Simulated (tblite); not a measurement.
C6H7, charge +1, singlet, at a GFN2-xTB geometry (a state made from the parent by changing its charge); GFN1-xTB (tblite).

Here is a job for tblite.
```
$ tblite run mol.xyz --method gfn1 --charge 1 --spin 0 --json tblite.json --no-restart

# file mol.xyz
13

C     -0.01515903    -1.21919119    -0.24620081
C      1.22176268    -0.94216196    -0.24474904
C      1.29338382     0.57718316    -0.19479890
C      0.24647538     1.28980862     0.18217952
C     -1.07919537     0.70105320     0.52124576
C     -1.31864262    -0.71740437    -0.14373502
H      2.13142724    -1.50738160    -0.28876970
H      2.26012098     0.96916819    -0.46559405
H      0.34344149     2.35908445     0.32018135
H     -1.89358271     1.33284049     0.16184182
H     -1.16426677     0.65055858     1.61181948
H     -1.81210227    -0.65192459    -1.11806823
H     -1.95678691    -1.28807024     0.53494007
```

### Question
Predict the main parts of the log of this tblite run.

### Answer

```
xTB calculator
 | screened Coulomb repulsion
 | Coulomb electrostatics
 |  * isotropic Klopman-Ohno-Mataga-Nishimoto electrostatics
 |  * onsite third-order electrostatics
 | DFT-D3(BJ) dispersion correction

halogen bonding energy    0.0000000000000E+00 Eh
repulsion energy          3.0794512631912E-01 Eh
dispersion energy        -4.9605113545114E-03 Eh
number of electrons       3.0000000000000E+01 e
integral cutoff           1.9731147476801E+01 bohr

------------------------------------------------------------
  cycle        total energy    energy error   density error
------------------------------------------------------------
      1     -15.83911675895  -1.6142101E+01   6.2381006E-01
      2     -15.85501463019  -1.5897871E-02   3.6645334E-01
      3     -15.82526526778   2.9749362E-02   1.3513332E-01
      4     -15.86167046027  -3.6405192E-02   8.3919758E-03
      5     -15.86185059534  -1.8013507E-04   2.3708661E-03
      6     -15.86186332353  -1.2728186E-05   5.5793083E-04
      7     -15.86186375867  -4.3514480E-07   1.8043239E-04
      8     -15.86186377980  -2.1126155E-08   6.9397239E-05
      9     -15.86186378464  -4.8427395E-09   1.1507032E-05
------------------------------------------------------------

electronic energy        -1.6164848399604E+01 Eh
total energy             -1.5861863784639E+01 Eh

Post processing:
 | Mayer-Wiberg bond orders

[Info] JSON dump of results written to 'tblite.json'
```
